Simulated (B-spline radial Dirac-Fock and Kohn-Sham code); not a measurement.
# Md³⁺: non-radiative channels of the 3p1/2 vacancy

System: Md³⁺ in the configuration [Rn] 5f10 6d2 (not the ground configuration).

Input of the calculation (task.json; shells as n, l, electrons):

```json
{"items": [{
  "Z": 101,
  "q": 3,
  "cfg": [[1, 0, 2], [2, 0, 2], [2, 1, 6], [3, 0, 2], [3, 1, 6], [3, 2, 10], [4, 0, 2], [4, 1, 6], [4, 2, 10], [4, 3, 14], [5, 0, 2], [5, 1, 6], [5, 2, 10], [5, 3, 10], [6, 0, 2], [6, 1, 6], [6, 2, 2]],
  "A": 258,
  "rrms": 5.8921,
  "do": ["binding", "quiet", "decay"],
  "holes": ["K", "L1", "L2", "L3", "M1", "M2", "M3", "M4", "M5", "N1", "N2", "N3", "N4", "N5", "N6", "N7"]
}]}
```

Launch: `python xray_run.py task.json out`

Method: independent-particle radiative and Coulomb Auger rates from relativistic LDA hole-state orbitals, with Dirac-Fock energies. Computed with a B-spline atomic structure program. Kinetic energies are configuration averages from the vacuum level; the two-hole energies are estimated from single-hole states.

| transition | kinetic energy (eV) | width (meV) | share (%) |
| --- | --- | --- | --- |
| M2-M4N2 | 179.5 | 860 | 5.4 |
| M2-M3N5 | 303.0 | 337 | 2.1 |
| M2-M5N2 | 451.6 | 967 | 6.1 |
| M2-M4N3 | 583.5 | 416 | 2.6 |
| M2-M3N6 | 721.4 | 460 | 2.9 |
| M2-M3N7 | 742.3 | 350 | 2.2 |
| M2-M4N5 | 972.1 | 554 | 3.5 |
| M2-M4N6 | 1394.7 | 2680 | 16.9 |
| M2-M4N7 | 1412.0 | 4250 | 26.9 |
| M2-M4O7 | 2046.5 | 322 | 2.0 |

Coster-Kronig rates are the weakest part of this model and often come out 1.5 to 2.5 times too large. The listed channels hold 71 % of the non-radiative rate. Summed by principal shells, of 15.8 eV in all: MMN 75.3 %, MMO 11.2 %, MNN 9.0 %, MNO 2.9 %, MMP 1.0 %, MNP 0.3 %.
